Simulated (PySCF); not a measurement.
Several molecules and their computed UV-vis stick spectra, shuffled. Method: TDDFT B3LYP/def2-SVPD, vertical, gas phase, core orbitals frozen in the response (PySCF 2.14.0, density-fitted response routines). Geometries: PBE0-D3(BJ)/def2-SVP; one conformer of each isolated species. Triplets are in the Tamm–Dancoff approximation. Atoms past krypton carry core potentials; spin–orbit coupling is left out.

A. `C[Si](O)(O)O`
B. `C(C)C[N+](C)(C)[BH3-]`
C. `[H][In]([H])[F]`
D. `[H][Ag]<-[PH](C)C`

Lowest singlet levels (six at most, fewer where fewer were computed) with oscillator strengths:

1. 4.37 eV (f 0.059); 4.42 eV (f 0.067); 5.22 eV (f 0.092); 5.84 eV (f 0.003); 5.98 eV (f 0.045); 5.99 eV (f 0.009); T1 3.97 eV
2. 7.29 eV (f 0.048); 7.43 eV (f 0.061); 7.89 eV (f 0.024); 8.30 eV (f 0.037); 8.42 eV (f 0.045); 8.48 eV (f 0.005); T1 7.08 eV
3. 6.77 eV (f 0.034 summed over 2 states); 7.46 eV (f 0.012 summed over 2 states); 7.57 eV (f 0.010); 7.59 eV (f 0.024); 7.63 eV (f 0.003); 7.69 eV (f 0.014); T1 6.70 eV
4. 5.26 eV (f 0.000); 6.42 eV (f 0.034); 6.59 eV (f 0.000); 6.62 eV (f 0.003); 6.80 eV (f 0.073); 7.39 eV (f 0.016); T1 4.93 eV

Question: Match each spectrum to its molecule.

Answer: 1 = D, 2 = A, 3 = B, 4 = C.
- A: S1 at 7.29 eV, HOMO→LUMO (88%), HOMO-1→LUMO (10%); Löwdin shares by element: HOMO oxygen 52% or more, carbon 19%, silicon 10% (atoms not listed hold the other 19%); LUMO oxygen 33%, silicon 32% (atoms not listed hold the other 35%); HOMO -8.62 and LUMO -0.40 eV.
- B: S1 at 6.77 eV, HOMO→LUMO (95%); Löwdin shares by element: HOMO (one of a set within 0.03 eV) hydrogen 47% or more, boron 40%; LUMO carbon 36% or more (atoms not listed hold the other 64%); HOMO -7.40 and LUMO 0.05 eV.
- C: S1 at 5.26 eV, HOMO→LUMO (100%); Löwdin shares by element: HOMO hydrogen 45%, indium 30%, fluorine 24%; LUMO indium 74%, hydrogen 18%, fluorine 8%; HOMO -8.60 and LUMO -2.23 eV; point group C2v, 2 of its 6 listed states under f = 0.0005.
- D: S1 at 4.37 eV, HOMO→LUMO (98%); for S1 the Löwdin share of silver is 57% in HOMO and 33% in LUMO; HOMO -5.77 and LUMO -0.71 eV; point group Cs.

Cost: 4 timed runs behind this (TDDFT B3LYP/def2-SVPD; inputs of 4 to 23 atoms) needed 15 s to 5.1 min of wall time each, on one thread of Arm Neoverse V2 (where recorded). Some hosts were shared, so the times are rough.
